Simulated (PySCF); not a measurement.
Compound: C₆H₇ClNO (doublet state).
Numbering: `[H]\[C:1]=[CH:2]/[N:3]=[CH:4]/[C:5](=[CH:6]\[Cl:7])[O:8][CH3:9]` (hydrogens: H10 on C1; H11 on C2; H12 on C4; H13 on C6; H14, H15, H16 on C9)

Geometry (GFN2-xTB, Å), atoms numbered from 1 in this order:
```
atom  x, y, z in Å
C1     3.179    0.532    0.111
C2     2.149    1.053   -0.493
N3     0.825    0.704   -0.234
C4     0.423   -0.490   -0.079
C5    -0.936   -0.853    0.273
C6    -1.314   -2.150    0.325
Cl7   -0.298   -3.476   -0.022
O8    -1.925    0.034    0.561
C9    -1.640    1.415    0.665
H10    3.328   -0.189    0.884
H11    2.226    1.879   -1.189
H12    1.080   -1.351   -0.230
H13   -2.327   -2.413    0.585
H14   -2.580    1.869    0.978
H15   -0.870    1.612    1.413
H16   -1.327    1.834   -0.292
```

The hyperfine couplings belong to this conformer and change with its torsions.

Method: UKS B3LYP, pcH-1 on C Cl H N O, non-relativistic, mean-field spin-orbit, GIAO (PySCF 2.14.0). One conformer (not necessarily the lowest) at the GFN2-xTB geometry, without solvent, vibrations or thermal averaging. The geometry wasn't refined by DFT: couplings that depend on bond lengths, twists or pyramidal angles can differ widely from those at the functional's own minimum. The frame is twisted about the C2–N3 bond at this geometry (dihedral C1–C2–N3–C4 = -43°); couplings at other torsion angles weren't computed. Stability of the SCF solution: not tested.

**Question.** Where do the isotropic ENDOR lines of N3, H11, H10, H12, H13 and H14/H15/H16 fall at 341.4 mT, to first order?

**Answer.** ν± = |νn ± a/2|, one line for each electron-spin manifold; νn = |g_N| × 7.62259 MHz/T × B.

```
     nuclei  isotope     g_N  νn (MHz)  a_iso (MHz)  lower line (MHz)  upper line (MHz)
         N3      14N  0.4038      1.05         8.63              3.26              5.36
        H11       1H  5.5857     14.54        68.02             19.48             48.55
        H10       1H  5.5857     14.54        33.71              2.32             31.39
        H12       1H  5.5857     14.54         4.46             12.31             16.76
        H13       1H  5.5857     14.54         2.11             13.48             15.59
H14/H15/H16       1H  5.5857     14.54         0.75             14.16             14.91
```

**Question.** Which pairs are centred on the nuclear Larmor frequency, and which on half the coupling?

**Answer.** Centred on νn, since |a| < 2νn: H12, H13 and H14/H15/H16. Centred on |a|/2 and split by 2νn: N3, H11 and H10.

Class means assume fast exchange of nuclei equivalent by connectivity; if that motion is slow, each nucleus keeps its own coupling.

The PySCF run behind this (16 atoms in its input) took 2.2 min (wall time) on one thread of Arm Neoverse V2, with a peak memory of 1.1 GiB. The host was shared with other jobs, which can slow a run.
